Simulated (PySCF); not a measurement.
## Shifts of the heteroatoms

Bonds (- single, = double, # triple, : aromatic): C1-C2, C2:C3, C3:C4, C4-O5, C4:C6, C6:C7, C7-O8, O8-Si9, C7:C10, C10:C2. C1 carries H11, H12, H13; C3 carries H14; O5 carries H15; C6 carries H16; Si9 carries H17, H18, H19; C10 carries H20.

[PySCF 2.14: structure optimised with GFN2-xTB; PBE0/pcSseg-1 with gauge-including orbitals; equivalent nuclei averaged; one computed conformer; no solvent; non-relativistic Hamiltonian]

Q: What are the 29Si shifts?

A: 
```
atoms               environment  σ (ppm)  δ (ppm)
  Si9  silicon bonded to O, 3 H    394.5    -44.3
```

Shieldings were converted by a linear fit to measured shifts: 29Si: δ = 279.94 − 0.822σ (rms 8.9 ppm, 72 shifts, 25.8 ppm with the 6 outliers that the fit left out vs TMS, solution or neat liquid). Occasional misses reach two or three times the rms, and more in compound classes unlike the fitted ones.

On a 500 MHz spectrometer 29Si resonates near 99.3 MHz, so 1 ppm is 99.3 Hz.

Q: What are the 17O shifts?

A: 
```
atoms             environment  σ (ppm)  δ (ppm)
   O5      phenol-type oxygen    210.2     75.2
   O8  oxygen bonded to C, Si    244.9     43.6
```

Shieldings were converted by a linear fit to measured shifts: 17O (scatter 10.7 ppm rms, 12.2 ppm with the 3 outliers that the fit left out vs liquid water, solution or neat liquid). A few per cent of atoms miss by over 2 rms, more outside the fitted compound classes.

On a 500 MHz spectrometer 17O resonates near 67.8 MHz, so 1 ppm is 67.8 Hz.

Time and hardware: the PBE0/pcSseg-1 NMR shielding run behind this (20 atoms in its input) took 50 s (wall time) on one thread of Arm Neoverse V1, with a peak memory of 1.1 GiB. The host was shared with other jobs.
